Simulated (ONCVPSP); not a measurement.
# Scattering properties, ONCV potential for fluorine

ONCVPSP 4.0.1 input, shortened (lines: element, Z, core and valence counts, functional; n l f; lmax; l rc ep ncon nbas qcut; lloc lpopt rc5 dvloc0; l nproj debl; icmod fcfact rcfact), LDA (Perdew-Wang 92), scalar-relativistic:

```
  F 9.00    1    2  -001012      upf
    1    0    2.00
    2    0    2.00
    2    1    5.00
    1
    0    0.80    0.00    4    7    6.90
    1    1.05    0.00    5    8   14.20
    4    2    0.55    1.00
    0    3    1.70
    1    2    2.70
    3    2.50    1.35
```

The phase is arctan(r·R′/R) of the radial function R(r), unwrapped; energies in Ha, scanned from -3 to 5 Ha. A pole is an energy at which the radial function vanishes at the test radius. The pseudo phase is shifted by a multiple of π to meet the all-electron one at the reference energy, and phase errors are pseudo minus all-electron; the curves can meet again beyond the range given. Levels narrower than the energy grid can be missing from the lists of poles.

For each channel, where are the poles, and over which energies does the pseudopotential scatter like the atom?

```json
{"channel": "s", "radius (bohr)": "0.81", "reference energy (Ha)": "-1.09", "poles, all-electron": "none", "poles, pseudo": "none", "unbroken range about the reference energy with phases within 0.05 rad": "the whole range", "phase error 1 Ha above the reference energy (rad)": "+0.000"}
{"channel": "p", "radius (bohr)": "1.06", "reference energy (Ha)": "-0.42", "poles, all-electron": "1.69", "poles, pseudo": "1.69", "unbroken range about the reference energy with phases within 0.05 rad": "the whole range", "phase error 1 Ha above the reference energy (rad)": "-0.000"}
```

Note: ghosts flagged at negative energy: s at -691.0 eV; no localised positive-energy state flagged. A true bound ghost makes a file unfit for plane-wave use.

Phases in the p channel:

```tsv
E (Ha)	all-electron	pseudo
-2.98	0.775	0.775
-2.54	0.613	0.613
-2.10	0.369	0.369
-1.66	0.018	0.018
-1.22	-0.404	-0.404
-0.78	-0.779	-0.779
-0.34	-1.048	-1.048
0.10	-1.231	-1.231
0.54	-1.359	-1.359
0.98	-1.455	-1.455
1.42	-1.531	-1.531
1.86	-1.595	-1.595
2.30	-1.654	-1.654
2.74	-1.710	-1.710
3.18	-1.768	-1.768
3.62	-1.830	-1.830
4.06	-1.902	-1.902
4.50	-1.990	-1.989
4.94	-2.104	-2.103
```

Cost: the ONCVPSP run behind this needed 3.6 s (wall time) on one thread (processor not recorded).
